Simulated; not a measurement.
Task: Excited configurations of Fm: one electron is placed in a higher orbital outside [Rn] 5f12 7s1. The ground configuration is [Rn] 5f12 7s2. Calculated with a radial shooting solver on a logarithmic mesh with Libxc functionals: scalar-relativistic Kohn-Sham, LDA (Slater exchange, Perdew-Wang correlation), spin-polarised, spherical densities, finite nucleus; open shells are filled with parallel spins first (spin-orbit coupling, left out, can overturn this in heavy ions); Fermi nuclear charge, rms radius 5.89 fm (estimated from 0.836 A^(1/3) + 0.57 fm). Excitation = E - E(ground); binding = E(ion) - E, where the ion is the core of charge +1; n* = 1/sqrt(2 binding) in atomic units, and the quantum defect is n - n*.

outer orbital  excitation (eV)  binding (eV)     n*  quantum defect  eigenvalue (eV)  <r> (bohr)
6d                       3.028         3.727  1.911           4.089           -1.057       3.971
6f                       5.806         0.949  3.786           2.214           -0.459       16.56
7p                       3.052         3.704  1.917           5.083           -1.946       5.578
7f                       6.098         0.657  4.550           2.450           -0.384       28.18

Estimate the row for 7d.

Result: excitation (eV) 5.265; binding (eV) 1.490; n* 3.022; quantum defect 3.978; eigenvalue (eV) -0.770; <r> (bohr) 11.70. The Delta-SCF ionisation energy is 6.755 eV (NIST Atomic Spectra Database: 6.5 eV, semi-empirical). Self-interaction in the functional shifts the binding energies and quantum defects, so they are the method's values and not measured ones. Open shells are spherical and high-spin; term and fine-structure splittings are not resolved. Spin-orbit splitting is averaged out at the scalar-relativistic level.

Run times: 7 timed runs behind this needed 0.46 to 0.53 s of wall time each (median 0.49 s), on one thread (processor not recorded).
